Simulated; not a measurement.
Results of a calculation; reference values are marked as such.
Pa3+, configuration [Hg] 5f2 6p4 7s2 (not the ground configuration). Level of theory: Dirac Kohn-Sham, XLYP, spin-unpolarised, spherical densities, point nucleus; open shells fill j = l - 1/2 first (a radial shooting solver on a logarithmic mesh with Libxc functionals).

Radial electron density D(r) = 4 pi r^2 rho(r):

r (bohr)  D(r) (e/bohr)
0.003067          80.21
0.00357           91.81
0.004189          104.2
0.004877          115.4
0.005678          125.5
0.006663          133.8
0.007757          138.8
0.009103          140.4
0.0106            138.5
0.01244           133.6
0.01448           128.0
0.01685           123.8
0.01978           123.7
0.02302           129.7
0.02702           142.2
0.03145           157.3
0.03691           170.9
0.04297           175.7
0.05003           170.2
0.05871           156.3
0.06834           144.2
0.0802            142.5
0.09337           153.3
0.1096            167.4
0.1276            168.1
0.1485            149.7
0.1743            121.0
0.2029            104.6
0.2381            108.5
0.2771            119.9
0.3252            117.9
0.3786            96.45
0.4408            68.28
0.5173            47.59
0.6022            39.75
0.7067            36.19
0.8227            30.84
0.9654            23.10
1.124             16.53
1.308             11.89
1.535             8.375
1.787             5.640
2.098             3.455
2.442             2.199
2.866             1.500
3.336             1.042
3.884            0.6201
4.558            0.2729
5.306           0.09123
6.226           0.01922
7.249          0.002747
8.506         0.0002097

D(r) has 4 maxima, at r = 0.00896, 0.0426, 0.120, 0.298 bohr, and minima at 0.0184, 0.0752, 0.213 bohr, inside which lie 2.07, 10.88, 30.22 electrons.

The calculation behind this took 0.21 s of wall time on one thread (processor not recorded).
